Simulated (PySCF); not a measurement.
Isomers of C4H15NSi3.

All values: PBE0/pcSseg-1 (PySCF) at GFN2-xTB geometries, gas phase, one conformer each.

Task: Rank by dipole moment, highest first.
A. `[CH3:1][SiH2:2][C@@H:3]1[CH2:4][C@@H:5]1[N:6]([SiH3:7])[SiH3:8]` with C1–Si2–C3–C4 -126°, C4–C5–N6–Si7 -165°
B. `[CH2:1]=[C:2]([CH3:3])[SiH2:4][CH2:5][SiH2:6][NH:7][SiH3:8]` with C1–C2–Si4–C5 -3°, C2–Si4–C5–Si6 179°, Si4–C5–Si6–N7 60°, C5–Si6–N7–Si8 180°
C. `[CH3:1][CH:2]([CH3:3])[Si@H:4]1[NH:5][SiH2:6][CH2:7][SiH2:8]1` with C1–C2–Si4–N5 -178°

Result: B (1.43 D), A (1.09 D), C (0.61 D).

Task: Rank by the highest IAO charge on any atom, lowest value first.
A. `[CH2:1]=[CH:2][CH2:3][Si@@H:4]([NH2:5])[CH2:6][SiH2:7][SiH3:8]` with C1–C2–C3–Si4 -102°, C2–C3–Si4–N5 64°, C3–Si4–N5–H -41° and 180°, C3–Si4–C6–Si7 -56°, Si4–C6–Si7–Si8 -61°
B. `[CH3:1][SiH2:2][C@@H:3]1[CH2:4][C@@H:5]1[N:6]([SiH3:7])[SiH3:8]` with C1–Si2–C3–C4 -126°, C4–C5–N6–Si7 -165°
C. `[CH2:1]=[C:2]([CH3:3])[SiH2:4][CH2:5][SiH2:6][NH:7][SiH3:8]` with C1–C2–Si4–C5 -3°, C2–Si4–C5–Si6 179°, Si4–C5–Si6–N7 60°, C5–Si6–N7–Si8 180°
D. `[CH3:1][C@@H:2]1[SiH2:3][CH2:4][C@@H:5]1[N:6]([SiH3:7])[SiH3:8]` with C4–C5–N6–Si7 163°, C1–C2–Si3–C4 -100°, C2–Si3–C4–C5 -16°, Si3–C4–C5–N6 147°, C1–C2–C5–C4 96°
E. `[SiH3:1][N:2]([SiH3:3])[SiH2:4][CH2:5][CH:6]1[CH2:7][CH2:8]1` with Si1–N2–Si4–C5 -59°, N2–Si4–C5–C6 177°, Si4–C5–C6–C7 153°

Result: D (+0.736 e), B (+0.772 e), E (+0.884 e), C (+0.905 e), A (+1.045 e).

All values together:

```csv
SMILES,μ (D),HOMO (eV),LUMO (eV),lowest IAO charge (e),highest IAO charge (e),lowest Hirshfeld charge (e),highest Hirshfeld charge (e)
C=CC[Si@@H](N)C[SiH2][SiH3],1.43,-7.08,0.16,-0.844 (N),+1.045 (Si),-0.300 (N),+0.393 (Si)
C[SiH2][C@@H]1C[C@@H]1N([SiH3])[SiH3],1.09,-6.71,0.37,-0.772 (N),+0.772 (Si),-0.254 (N),+0.345 (Si)
CC(C)[Si@H]1N[SiH2]C[SiH2]1,0.61,-6.94,0.12,-0.928 (N),+0.898 (Si),-0.328 (N),+0.366 (Si)
C=C(C)[SiH2]C[SiH2]N[SiH3],1.43,-7.26,-0.08,-0.949 (N),+0.905 (Si),-0.333 (N),+0.369 (Si)
C[C@@H]1[SiH2]C[C@@H]1N([SiH3])[SiH3],0.70,-6.77,0.31,-0.768 (N),+0.736 (Si),-0.252 (N),+0.344 (Si)
[SiH3]N([SiH3])[SiH2]CC1CC1,0.59,-7.13,0.01,-1.039 (N),+0.884 (Si),-0.349 (N),+0.367 (Si)
```

Conformers: `[CH2:1]=[CH:2][CH2:3][Si@@H:4]([NH2:5])[CH2:6][SiH2:7][SiH3:8]` with C1–C2–C3–Si4 -102°, C2–C3–Si4–N5 64°, C3–Si4–N5–H -41° and 180°, C3–Si4–C6–Si7 -56°, Si4–C6–Si7–Si8 -61°; `[CH3:1][SiH2:2][C@@H:3]1[CH2:4][C@@H:5]1[N:6]([SiH3:7])[SiH3:8]` with C1–Si2–C3–C4 -126°, C4–C5–N6–Si7 -165°; `[CH3:1][CH:2]([CH3:3])[Si@H:4]1[NH:5][SiH2:6][CH2:7][SiH2:8]1` with C1–C2–Si4–N5 -178°; `[CH2:1]=[C:2]([CH3:3])[SiH2:4][CH2:5][SiH2:6][NH:7][SiH3:8]` with C1–C2–Si4–C5 -3°, C2–Si4–C5–Si6 179°, Si4–C5–Si6–N7 60°, C5–Si6–N7–Si8 180°; `[CH3:1][C@@H:2]1[SiH2:3][CH2:4][C@@H:5]1[N:6]([SiH3:7])[SiH3:8]` with C4–C5–N6–Si7 163°, C1–C2–Si3–C4 -100°, C2–Si3–C4–C5 -16°, Si3–C4–C5–N6 147°, C1–C2–C5–C4 96°; `[SiH3:1][N:2]([SiH3:3])[SiH2:4][CH2:5][CH:6]1[CH2:7][CH2:8]1` with Si1–N2–Si4–C5 -59°, N2–Si4–C5–C6 177°, Si4–C5–C6–C7 153°.

Time and hardware: 6 timed runs behind this (PBE0/pcSseg-1 NMR shielding; inputs of 23 atoms) needed 93 s to 3.4 min of wall time each (median 2 min), on one thread of Arm Neoverse N1 or Intel Xeon at 2.5 GHz. The hosts were shared with other jobs.
